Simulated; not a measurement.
All-electron atom: Hs15+ in [Rn] 5f7. Method: Dirac Kohn-Sham, BLYP, spin-unpolarised, spherical densities, finite nucleus; open shells fill j = l - 1/2 first; Fermi nuclear charge, rms radius 5.97 fm (estimated from 0.836 A^(1/3) + 0.57 fm); computed with a radial shooting solver on a logarithmic mesh with Libxc functionals.

Normalised radial functions P(r) = r R(r) (large component), r in bohr:

| r | 5d3/2 | 6p1/2 | 5f7/2 |
|---|---|---|---|
| 0.0007122 | 0.0001 | 0.0306 | 0.0000 |
| 0.0009424 | 0.0002 | 0.0380 | 0.0000 |
| 0.001257 | 0.0004 | 0.0475 | 0.0000 |
| 0.001663 | 0.0006 | 0.0592 | 0.0000 |
| 0.0022 | 0.0012 | 0.0742 | 0.0000 |
| 0.002935 | 0.0021 | 0.0938 | 0.0000 |
| 0.003883 | 0.0040 | 0.1182 | 0.0000 |
| 0.005138 | 0.0074 | 0.1484 | 0.0000 |
| 0.006853 | 0.0141 | 0.1855 | 0.0001 |
| 0.009067 | 0.0264 | 0.2251 | 0.0003 |
| 0.012 | 0.0490 | 0.2619 | 0.0008 |
| 0.016 | 0.0905 | 0.2833 | 0.0023 |
| 0.02117 | 0.1590 | 0.2666 | 0.0061 |
| 0.02801 | 0.2651 | 0.1870 | 0.0154 |
| 0.03736 | 0.4142 | 0.0234 | 0.0382 |
| 0.04943 | 0.5696 | -0.1905 | 0.0863 |
| 0.06541 | 0.6558 | -0.3622 | 0.1792 |
| 0.08724 | 0.5373 | -0.3346 | 0.3402 |
| 0.1154 | 0.1203 | -0.0213 | 0.5504 |
| 0.1527 | -0.4925 | 0.4006 | 0.7374 |
| 0.2037 | -0.8988 | 0.4900 | 0.7406 |
| 0.2695 | -0.5942 | -0.0163 | 0.3966 |
| 0.3566 | 0.3809 | -0.6541 | -0.2780 |
| 0.4756 | 1.3350 | -0.5673 | -1.0082 |
| 0.6293 | 1.4809 | 0.3495 | -1.3353 |
| 0.8327 | 0.9453 | 1.1624 | -1.1364 |
| 1.111 | 0.3487 | 1.1252 | -0.6419 |
| 1.469 | 0.0729 | 0.5595 | -0.2357 |
| 1.944 | 0.0073 | 0.1430 | -0.0497 |
| 2.593 | 0.0003 | 0.0153 | -0.0047 |
| 3.431 | 0.0000 | 0.0006 | -0.0002 |

5d3/2: eigenvalue -531.90 eV, 2 radial nodes at r = 0.122, 0.324 bohr, <r> = 0.604 bohr, 90 % of the charge inside 0.866 bohr. 6p1/2: eigenvalue -334.91 eV, 4 radial nodes at r = 0.0386, 0.117, 0.268, 0.573 bohr, <r> = 0.978 bohr, 90 % of the charge inside 1.36 bohr. 5f7/2: eigenvalue -329.37 eV, 1 radial node at r = 0.321 bohr, <r> = 0.716 bohr, 90 % of the charge inside 1.06 bohr.

Timing: the calculation behind this needed 0.17 s of wall time on one thread (processor not recorded).
